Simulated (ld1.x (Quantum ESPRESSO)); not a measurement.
# antimony (Sb) RRKJ: all-electron and pseudo phase curves

* Element: Sb (Z = 51)
* Generator: ld1.x (Quantum ESPRESSO) 7.5
* Type: norm-conserving RRKJ (Kleinman–Bylander form)
* Functional: PBE
* Relativity: scalar-relativistic
* Frozen core: [Kr]
* Valence charge: 15
* Reference configuration: 4d10 5s1.5 5p3.5
* Partial waves: 5s (bound): rc 1.85 bohr; 5p (bound): rc 2.00 bohr; 4d (bound): rc 1.15 bohr
* Local potential: all-electron potential smoothed inside 1.25 bohr (lloc = -1)
* Core correction: a·sin(br)/r model core, default radius (core density twice the valence density)
* rho0: 0.001

The phase is arctan(r·u′/u) with u = r·R(r), unwrapped; energies in Ry, scanned from -5 to 5 Ry. A pole is an energy at which the radial function vanishes at the test radius. The pseudo phase is shifted by a multiple of π to meet the all-electron one at the reference energy, and phase errors are pseudo minus all-electron; the curves can meet again beyond the range given. Levels narrower than the energy grid can be missing from the lists of poles.

```json
{"channel": "s", "radius (bohr)": "2.20", "reference energy (Ry)": "-0.97", "poles, all-electron": "1.70", "poles, pseudo": "1.53", "unbroken range about the reference energy with phases within 0.05 rad": "below 3.1", "phase error 1 Ry above the reference energy (rad)": "-0.005"}
{"channel": "p", "radius (bohr)": "2.20", "reference energy (Ry)": "-0.38", "poles, all-electron": "3.38", "poles, pseudo": "-3.60, 3.20", "unbroken range about the reference energy with phases within 0.05 rad": "above -3.5", "phase error 1 Ry above the reference energy (rad)": "-0.003"}
{"channel": "d", "radius (bohr)": "2.20", "reference energy (Ry)": "-2.51", "poles, all-electron": "-2.35", "poles, pseudo": "-2.35", "unbroken range about the reference energy with phases within 0.05 rad": "the whole range", "phase error 1 Ry above the reference energy (rad)": "+0.000"}
```

Note: ghost states, extra bound levels that the all-electron valence spectrum of the same l lacks: s at -199.8 eV, p at -49.3 eV. A true bound ghost makes a file unfit for plane-wave use.

Phases in the s channel:

```csv
E (Ry),all-electron,pseudo
-5.00,1.312,1.310
-4.48,1.287,1.285
-3.96,1.254,1.251
-3.44,1.206,1.203
-2.92,1.133,1.129
-2.40,1.007,1.002
-1.88,0.744,0.739
-1.36,0.104,0.102
-0.84,-0.763,-0.763
-0.32,-1.183,-1.186
0.20,-1.366,-1.371
0.72,-1.465,-1.473
1.24,-1.529,-1.541
1.76,-1.575,-1.593
2.28,-1.613,-1.638
2.80,-1.647,-1.685
3.32,-1.679,-1.740
3.84,-1.713,-1.819
4.36,-1.752,-1.968
4.88,-1.800,-2.410
```

Time and hardware: the calculation behind this took 1.4 s (wall time) on one thread (processor not recorded).
